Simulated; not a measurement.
A set of 12 reactions (redistribution), with CCSD(T)/CBS values in kJ/mol:

```
                                                                                   reaction      ΔE
  `[CH3][Sn][Cl]` + `[OH][Ga]([Br])[O][SiH3]` → `[CH3][Sn][Br]` + `[OH][Ga]([Cl])[O][SiH3]`    -3.6
                `N[Si@H](F)[Si@@H](N)F` + `C[O][Au]` → `CO[Si@@H](N)[Si@H](N)F` + `[F][Au]`    54.5
         `CO[SiH](C)[GeH3]` + `[CH3][Al]([OH])[F]` → `CO[SiH](C)O` + `[CH3][Al]([F])[GeH3]`    14.1
                   `[SiH3]NBS` + `[NH2][Al]([F])[PH2]` → `PBS` + `[NH2][Al]([F])[NH][SiH3]`    39.5
  `[BH2][SnH2][C]#C` + `[CH3][AlH][O][SiH2]C` → `[BH2][AlH][O][SiH2]C` + `C#[C][SnH2][CH3]`    35.7
                          `N[SiH2]C=O` + `[CH3][GeH2][F]` → `C[SiH2]C=O` + `[NH2][GeH2][F]`    22.1
                   `[F][GeH]([F])[Cl]` + `O[SiH](F)F` → `[OH][GeH]([F])[F]` + `F[SiH](F)Cl`    41.8
                          `CS[SiH2][SiH3]` + `S[SiH]1BN1` → `[SiH3][SiH]1BN1` + `CS[SiH2]S`    -1.1
`F[SiH](Cl)[NH][GeH3]` + `[SiH3]C#[C][GeH3]` → `F[SiH](Cl)C#[C][GeH3]` + `[SiH3][NH][GeH3]`    30.1
                   `C[O][Ge][SH]` + `CO[SiH](N)[SiH3]` → `C[O][Ge][O]C` + `N[SiH]([SiH3])S`    38.0
          `C[SiH](C)[SiH2]Cl` + `CS[Si](F)(Cl)Cl` → `F[Si](Cl)(Cl)S[SiH2]Cl` + `C[SiH](C)C`  -116.4
                      `S[SiH2]BCl` + `[F][AlH][CH2]CCl` → `[F][AlH][CH2][SiH2]S` + `ClBCCl`  -113.9
```

Calculated with an electronic-structure code (gas phase, PBE0-D4/def2-TZVP geometries, no zero-point term in ΔE). CCSD(T)/CBS is the MP2 limit (def2-TZVPP, def2-QZVPP) plus CCSD(T) − MP2 in def2-TZVPP, frozen cores. Functionals use def2-TZVPP. def2 core potentials past Kr. For Au, Br, Ga, Ge, Sn outer-core shells are correlated without core-valence functions, which leaves a few kJ/mol of doubt a bond. Scalar relativity is left out up to krypton. One conformer a species, not always the lowest. Close contacts that the SMILES don't draw, and that count in the energies: S···Al 2.56 Å in `[F][AlH][CH2][SiH2]S`.

(1) Give the mean, mean absolute and largest difference (level minus CCSD(T)/CBS, kJ/mol) for: PBE-D4, r2SCAN-D4, ωB97M-V, B2PLYP, PBE, r2SCAN, PBE0, HF/def2-TZVPP, MP2/def2-TZVPP, SCS-MP2/def2-TZVPP, CCSD(T)/def2-TZVPP, HF/def2-QZVPP, MP2/CBS(def2), CCSD/CBS(def2). (Best estimate.)

The largest T1 diagnostic in the set is 0.033, for `C[O][Au]` (customary mark 0.02).

CCSD(T)/CBS is a level of theory with its own doubt, and the functionals carry their triple-zeta basis error, so these figures describe this set and don't rank the functionals.

Results:

(1) The calculation gave: 
| level | mean | mean absolute | largest |
| --- | --- | --- | --- |
| PBE-D4 | 2.0 | 3.3 | 14.2 |
| r2SCAN-D4 | 0.6 | 2.3 | -7.2 |
| ωB97M-V | -1.8 | 4.1 | -20.2 |
| B2PLYP | 1.4 | 1.8 | 4.9 |
| PBE | 2.7 | 4.3 | 16.4 |
| r2SCAN | 0.7 | 2.3 | 6.9 |
| PBE0 | 1.1 | 2.6 | 10.6 |
| HF/def2-TZVPP | -0.8 | 7.2 | -32.5 |
| MP2/def2-TZVPP | -0.4 | 3.8 | 12.3 |
| SCS-MP2/def2-TZVPP | -0.3 | 1.9 | 6.1 |
| CCSD(T)/def2-TZVPP | 0.2 | 0.8 | -2.4 |
| HF/def2-QZVPP | -0.9 | 7.3 | -33.5 |
| MP2/CBS(def2) | -0.6 | 3.7 | -10.7 |
| CCSD/CBS(def2) | 0.0 | 1.2 | -5.3 |

Wall-clock times of runs on species here (2 to 16 atoms): PBE-D4/def2-TZVPP single point (48 runs), 0.8 to 15 s each on 2 to 8 threads, plus one NVIDIA H100 GPU for 6 of the runs; r2SCAN-D4/def2-TZVPP single point (48 runs), 1.2 to 18 s each on 2 to 8 threads, plus one NVIDIA H100 GPU for 6 of the runs; wB97M-V/def2-TZVPP single point (48 runs), 2.5 to 31 s each on 2 to 8 threads, plus one NVIDIA H100 GPU for 6 of the runs; CCSD(T)/def2-QZVPP single point (2 runs), 8 to 13 s each on 2 threads, plus one NVIDIA H100 GPU for one of the runs; PBE0-D4/def2-TZVP relaxation (48 runs), 2.6 to 89 s each on 2 to 8 threads, plus one NVIDIA H100 GPU for 9 of the runs; PBE0-D4/def2-TZVP vibrational analysis (36 runs), 6.5 s to 4.1 min each on 2 to 8 threads, plus one NVIDIA H100 GPU for 3 of the runs. They ran on various AMD EPYC, Arm Neoverse and Intel Xeon processors (where recorded). Some hosts and some GPUs were shared, so the times are rough. The program was a development build.
